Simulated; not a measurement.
Neutral americium, 95 electrons, occupied as [Rn] 5f7 7s2 (the NIST ground configuration). Calculated with a radial shooting solver on a logarithmic mesh with Libxc functionals: scalar-relativistic Kohn-Sham, PBEsol, spin-polarised, spherical densities, finite nucleus; open shells are filled with parallel spins first (spin-orbit coupling, left out, can overturn this in heavy ions); Fermi nuclear charge, rms radius 5.9048 fm.

Normalised radial functions P(r) = r R(r), r in bohr:

```
   r/bohr * 6p up (the largest magnitude, 0.874, reaches the edge; | marks zero)
0.0005292                             *
0.0008759                             *
  0.00145                             *
   0.0024                             *
 0.003973                             |*
 0.006577                             |*
  0.01089                             |  *
  0.01802                             |   *
  0.02983                             |    *
  0.04938                             | *
  0.08174                        *    |
   0.1353                        *    |
    0.224                             |        *
   0.3708                             *
   0.6137               *             |
    1.016                             |            *
    1.682                             |                          *
    2.784                             |          *
    4.608                             |*
    7.628                             *
    12.63                             *
     20.9                             *
```

6p up: eigenvalue -23.845 eV, 4 radial nodes at r = 0.0570, 0.162, 0.371, 0.835 bohr, <r> = 1.73 bohr, 90 % of the charge inside 2.51 bohr.

Timing: the calculation behind this took 0.55 s (wall time) on one thread (processor not recorded).
